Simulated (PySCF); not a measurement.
PySCF input (TPSS/def2-TZVPD):

```python
from pyscf import gto, scf, dft

mol = gto.M(
    atom='''
    B    -0.00000000   -0.00000000   -0.84990570
    O     0.00000000    0.00000000    0.36417581
    H     0.00000000    0.00000000    1.33612203
    ''',
    basis='def2-tzvpd',
    charge=1,
    spin=1,
    symmetry='C2v',
    verbose=4,
)

mf = dft.UKS(mol, xc='tpss').density_fit(auxbasis='def2-universal-jkfit')
mf.grids.level = 3
mf.conv_tol = 1e-9
mf.max_cycle = 100
mf.max_memory = 1500
mf.kernel()
if not mf.converged:
    mf = mf.newton()
    mf.kernel(mf.make_rdm1())
mf.analyze()
```

End of the output:

```
Extra cycle  E= -100.337431467072  delta_E= -1.99e-13  |g|= 2.92e-07  |ddm|= 1.25e-06
converged SCF energy = -100.337431467072  <S^2> = 0.75620717  2S+1 = 2.0061976
**** SCF Summaries ****
Total Energy =                        -100.337431467071852
Nuclear Repulsion Energy =              23.000623357618640
One-electron Energy =                 -177.436412981276106
Two-electron Energy =                   54.098358156585611
Two-electron Coulomb Energy =           66.838662326698824
DFT Exchange-Correlation Energy =      -12.740304170113214
HOMO-LUMO gap [eV] =                     2.930275854250597
Wave-function symmetry = A1
alpha occupancy for each irrep:     A1   A2   B1   B2
                                     5    0    1    1
beta  occupancy for each irrep:     A1   A2   B1   B2
                                     4    0    1    1
**** MO energy ****
alpha MO #1 (A1 #1), energy= -19.2711376010816 occ= 1
alpha MO #2 (A1 #2), energy= -7.04425374028643 occ= 1
alpha MO #3 (A1 #3), energy= -1.33087775602317 occ= 1
alpha MO #4 (A1 #4), energy= -0.936374824394946 occ= 1
alpha MO #5 (B1 #1), energy= -0.691662074568062 occ= 1
alpha MO #6 (B2 #1), energy= -0.691662074568062 occ= 1
alpha MO #7 (A1 #5), energy= -0.603692898712104 occ= 1
alpha MO #8 (B1 #2), energy= -0.349378808085904 occ= 0
alpha MO #9 (B2 #2), energy= -0.349378808085904 occ= 0
alpha MO #10 (A1 #6), energy= -0.23246937777871 occ= 0
alpha MO #11 (A1 #7), energy= -0.146492411948746 occ= 0
alpha MO #12 (B1 #3), energy= -0.11553364193746 occ= 0
alpha MO #13 (B2 #3), energy= -0.115533641937459 occ= 0
alpha MO #14 (A1 #8), energy= -0.108513695388933 occ= 0
alpha MO #15 (A2 #1), energy= -0.0599176797147496 occ= 0
alpha MO #16 (A1 #9), energy= -0.0599176516585152 occ= 0
alpha MO #17 (A1 #10), energy= -0.0524584198663962 occ= 0
alpha MO #18 (B1 #4), energy= -0.0356755135930906 occ= 0
alpha MO #19 (B2 #4), energy= -0.0356755135930905 occ= 0
alpha MO #20 (A1 #11), energy= 0.00766980374087822 occ= 0
alpha MO #21 (B1 #5), energy= 0.0372480308778355 occ= 0
alpha MO #22 (B2 #5), energy= 0.0372480308778382 occ= 0
alpha MO #23 (A1 #12), energy= 0.0407543363654419 occ= 0
alpha MO #24 (A1 #13), energy= 0.0709156678530967 occ= 0
alpha MO #25 (B1 #6), energy= 0.0788790689431693 occ= 0
alpha MO #26 (B2 #6), energy= 0.0788790689431857 occ= 0
alpha MO #27 (A1 #14), energy= 0.151842101101694 occ= 0
alpha MO #28 (A1 #15), energy= 0.168372206352592 occ= 0
alpha MO #29 (A2 #2), energy= 0.168372293657672 occ= 0
alpha MO #30 (A1 #16), energy= 0.222255266290563 occ= 0
alpha MO #31 (A2 #3), energy= 0.282562935074934 occ= 0
alpha MO #32 (A1 #17), energy= 0.282562953892636 occ= 0
alpha MO #33 (A1 #18), energy= 0.308108004871094 occ= 0
alpha MO #34 (B1 #7), energy= 0.31579345368577 occ= 0
alpha MO #35 (B2 #7), energy= 0.315793453685774 occ= 0
alpha MO #36 (B1 #8), energy= 0.389976267144993 occ= 0
alpha MO #37 (B2 #8), energy= 0.389976267145008 occ= 0
alpha MO #38 (A1 #19), energy= 0.412932656279132 occ= 0
alpha MO #39 (B1 #9), energy= 0.490974810470555 occ= 0
alpha MO #40 (B2 #9), energy= 0.490974810470594 occ= 0
alpha MO #41 (A1 #20), energy= 0.578461220574301 occ= 0
alpha MO #42 (A1 #21), energy= 0.685348182025376 occ= 0
alpha MO #43 (A1 #22), energy= 0.765014614261112 occ= 0
alpha MO #44 (B1 #10), energy= 0.853272551569638 occ= 0
alpha MO #45 (B2 #10), energy= 0.853272551569691 occ= 0
alpha MO #46 (A1 #23), energy= 0.919337318489273 occ= 0
alpha MO #47 (A1 #24), energy= 1.02774013356336 occ= 0
alpha MO #48 (A2 #4), energy= 1.21299075579361 occ= 0
alpha MO #49 (A1 #25), energy= 1.21299084517054 occ= 0
alpha MO #50 (B1 #11), energy= 1.23185599998754 occ= 0
alpha MO #51 (B2 #11), energy= 1.23185599998754 occ= 0
alpha MO #52 (B1 #12), energy= 1.36564364539025 occ= 0
alpha MO #53 (B2 #12), energy= 1.36564364539025 occ= 0
alpha MO #54 (A1 #26), energy= 1.54583986610551 occ= 0
alpha MO #55 (A2 #5), energy= 1.54584046519897 occ= 0
alpha MO #56 (B1 #13), energy= 1.60846821663648 occ= 0
alpha MO #57 (B2 #13), energy= 1.6084682166365 occ= 0
alpha MO #58 (A1 #27), energy= 1.6137991469989 occ= 0
alpha MO #59 (A2 #6), energy= 1.6921702645694 occ= 0
alpha MO #60 (A1 #28), energy= 1.69217157541166 occ= 0
alpha MO #61 (B1 #14), energy= 1.8267383904958 occ= 0
alpha MO #62 (B2 #14), energy= 1.82673839049582 occ= 0
alpha MO #63 (A1 #29), energy= 1.94873395382134 occ= 0
alpha MO #64 (A1 #30), energy= 2.27488027757953 occ= 0
alpha MO #65 (B1 #15), energy= 2.38278415792138 occ= 0
alpha MO #66 (B2 #15), energy= 2.3827841579214 occ= 0
alpha MO #67 (A1 #31), energy= 2.66223132404856 occ= 0
alpha MO #68 (B1 #16), energy= 2.87178676666998 occ= 0
alpha MO #69 (B2 #16), energy= 2.87178676667003 occ= 0
alpha MO #70 (A1 #32), energy= 2.95618666627476 occ= 0
alpha MO #71 (A1 #33), energy= 3.30593761806403 occ= 0
alpha MO #72 (A1 #34), energy= 4.13532920301425 occ= 0
alpha MO #73 (B1 #17), energy= 4.77359523688211 occ= 0
alpha MO #74 (B2 #17), energy= 4.77359523688212 occ= 0
alpha MO #75 (A2 #7), energy= 4.9958789758768 occ= 0
alpha MO #76 (A1 #35), energy= 4.99588517876492 occ= 0
alpha MO #77 (B1 #18), energy= 5.49761729596884 occ= 0
alpha MO #78 (B2 #18), energy= 5.49761729596884 occ= 0
alpha MO #79 (A1 #36), energy= 6.01036966461719 occ= 0
alpha MO #80 (A2 #8), energy= 6.0104779669365 occ= 0
alpha MO #81 (B1 #19), energy= 6.38567254153534 occ= 0
alpha MO #82 (B2 #19), energy= 6.38567254153535 occ= 0
alpha MO #83 (A1 #37), energy= 6.47258277564821 occ= 0
alpha MO #84 (A1 #38), energy= 7.0172761471724 occ= 0
alpha MO #85 (A1 #39), energy= 13.6059112734612 occ= 0
alpha MO #86 (A1 #40), energy= 43.6462356435091 occ= 0
beta  MO #1 (A1 #1), energy= -19.2720147859212 occ= 1
beta  MO #2 (A1 #2), energy= -7.02559425080288 occ= 1
beta  MO #3 (A1 #3), energy= -1.33160592978971 occ= 1
beta  MO #4 (A1 #4), energy= -0.932121565839402 occ= 1
beta  MO #5 (B1 #1), energy= -0.689868212653903 occ= 1
beta  MO #6 (B2 #1), energy= -0.689868212653902 occ= 1
beta  MO #7 (A1 #5), energy= -0.496007246386387 occ= 0
beta  MO #8 (B1 #2), energy= -0.294004506750727 occ= 0
beta  MO #9 (B2 #2), energy= -0.294004506750726 occ= 0
beta  MO #10 (A1 #6), energy= -0.228663748051414 occ= 0
beta  MO #11 (A1 #7), energy= -0.133525321425189 occ= 0
beta  MO #12 (B1 #3), energy= -0.109553490063685 occ= 0
beta  MO #13 (B2 #3), energy= -0.109553490063685 occ= 0
beta  MO #14 (A1 #8), energy= -0.0750004529010546 occ= 0
beta  MO #15 (A1 #9), energy= -0.0446134492024624 occ= 0
beta  MO #16 (A2 #1), energy= -0.0446123756756802 occ= 0
[...]
```
